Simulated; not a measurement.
```yaml
crystal:
  periodic: [false, false, false]
  atoms:
    - {symbol: O, position_ang: [-0.173969, -1.580020, 0.297346]}
    - {symbol: C, position_ang: [-0.219033, -0.312077, -0.218884]}
    - {symbol: F, position_ang: [-0.787297, -0.344622, -1.483218]}
    - {symbol: C, position_ang: [-1.122095, 0.501084, 0.684208]}
    - {symbol: F, position_ang: [-1.126400, 1.816079, 0.281222]}
    - {symbol: C, position_ang: [1.165816, 0.294904, -0.368558]}
    - {symbol: F, position_ang: [1.987679, -0.644448, -0.962194]}
    - {symbol: H, position_ang: [0.540080, -2.055650, -0.144489]}
    - {symbol: H, position_ang: [-0.762119, 0.447513, 1.714093]}
    - {symbol: H, position_ang: [-2.136338, 0.101159, 0.620497]}
    - {symbol: H, position_ang: [1.130761, 1.182999, -0.998929]}
    - {symbol: H, position_ang: [1.579916, 0.537981, 0.613005]}
basis:
  gaussian: {orbitals: def2-mTZVP}
total_charge: -3
magnetization: {spin_polarized: true, initial_magnetization: 1}
hamiltonian: {xc: {name: B97}}
```

```sh
$ dft run in.yaml --threads 2 --pin off --events-out ev --progress --plain --max-ram 32768MiB --backend cpu
```

Shortened log:

```
Functional definition: B97
  name "B97"
  cite "Becke, J. Chem. Phys. 107, 8554 (1997) doi:10.1063/1.475007"
  parameter cx = 0.1943
  parameter cx0 = 0.8094
  parameter cx1 = 0.5073
  parameter cx2 = 0.7481
  parameter css0 = 0.1737
  parameter css1 = 2.3487
  parameter css2 = -2.4868
  parameter cos0 = 0.9454
  parameter cos1 = 0.7471
  parameter cos2 = -4.5961
  exchange = spin_sum(e_x_unif_s*poly(b97_u_x, cx0, cx1, cx2)) + cx*exact_x
  correlation = spin_sum(e_c_pw_same_spin*poly(b97_u_same, css0, css1, css2))
      + integral(e_c_pw_opposite_spin*poly(b97_u_opposite, cos0, cos1, cos2))
1353 factors; their error is unknown
mean field evaluation 1: about -13350.7821 eV, gradient 7.0e1 eV
mean field evaluation 2: about -13294.8606 eV, gradient 1.4e2 eV
mean field evaluation 4: about -13367.4641 eV, gradient 1.7e1 eV
mean field evaluation 8: about -13370.1255 eV, gradient 6.9e-1 eV
mean field evaluation 16: about -13370.3061 eV, gradient 1.6e-3 eV
mean field -13370.30609033 eV, -491.3496861007 hartree, gradient 3.7e-5 eV, S^2 1.390858; 10 other end points of the search recorded, 0 dependent functions left out
reference -13370.30612789 eV, -491.3496874810 hartree; 31, 30 occupied and 122, 123 virtual orbitals, 1353 factors
Total energy: -13370.30612789 eV, -491.3496874810 hartree
```

(1) Something in this input is off. What?

## Answers

(1) The charge is far from anything that the molecule holds. The calculation finished and met its thresholds. The result belongs to that input, not to the molecule as meant.
